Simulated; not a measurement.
Results of a calculation; reference values are marked as such.
Ionisation of neutral bohrium, [Rn] 5f14 6d5 7s2, to [Rn] 5f14 6d4 7s2 as the strength of local exchange is varied. Code: a radial shooting solver on a logarithmic mesh with Libxc functionals. Model: scalar-relativistic Kohn-Sham, Slater X-alpha exchange (alpha = 2/3 is LDA exchange), no correlation, spin-polarised, spherical densities, point nucleus; open shells are filled with parallel spins first (spin-orbit coupling, left out, can overturn this in heavy ions).

| alpha | E(Bh) (hartree) | exchange (hartree) | IE (eV) | -e of the level emptied (eV) | <r> of it (bohr) |
|---|---|---|---|---|---|
| 0.608 | -41484.6372 | -542.0315 | 7.916 | 3.911 (6d) | 2.244 |
| 0.667 | -41537.8909 | -595.4377 | 8.667 | 4.565 (6d) | 2.200 |
| 0.734 | -41598.4533 | -656.2577 | 9.555 | 5.349 (6d) | 2.154 |
| 0.789 | -41648.2383 | -706.3214 | 10.311 | 6.024 (6d) | 2.118 |
| 0.794 | -41652.7673 | -710.8788 | 10.380 | 6.086 (6d) | 2.115 |
| 0.928 | -41774.3386 | -833.3955 | 12.325 | 7.847 (6d) | 2.038 |

NIST Atomic Spectra Database: 7.7 +/- 0.5 eV (semi-empirical). The central value is not met in this range of alpha. Open shells are spherical and high-spin; term and fine-structure splittings are not resolved. Spin-orbit splitting is averaged out at the scalar-relativistic level.

Run times: 12 timed runs behind this took 0.41 to 0.43 s of wall time each (median 0.42 s), on one thread (processor not recorded).
